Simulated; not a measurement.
The numbers below are computed, except where a source is named.
Problem. Db11+, configuration [Rn] 5f8. Level of theory: scalar-relativistic Kohn-Sham, PBE, spin-unpolarised, spherical densities, point nucleus (a radial shooting solver on a logarithmic mesh with Libxc functionals). Some entries of the table are withheld. Estimate them.

orbital,occ.,eigenvalue (eV),<1/r> (bohr^-1)
1s,2,-162583.6,162.0
2s,2,-32256.28,38.15
2p,6,-25208.00,28.72
3s,2,-8632.145,13.77
3p,6,-6734.497,11.20
3d,10,-5444.177,(1)
4s,2,-2518.745,6.027
4p,6,-1903.640,5.042
4d,10,-1411.688,4.535
4f,14,-931.2806,4.192
5s,2,-758.6184,2.831
5p,6,-556.3973,2.372
5d,10,(2),2.033
6s,2,-262.6580,(3)
5f,8,-214.1538,1.636
6p,6,-202.3633,1.104

Solution. 
(1) 3d <1/r> (bohr^-1): 10.19
(2) 5d eigenvalue (eV): -380.2186
(3) 6s <1/r> (bohr^-1): 1.335

Run time: the calculation behind this needed 0.26 s (wall time) on one thread (processor not recorded).
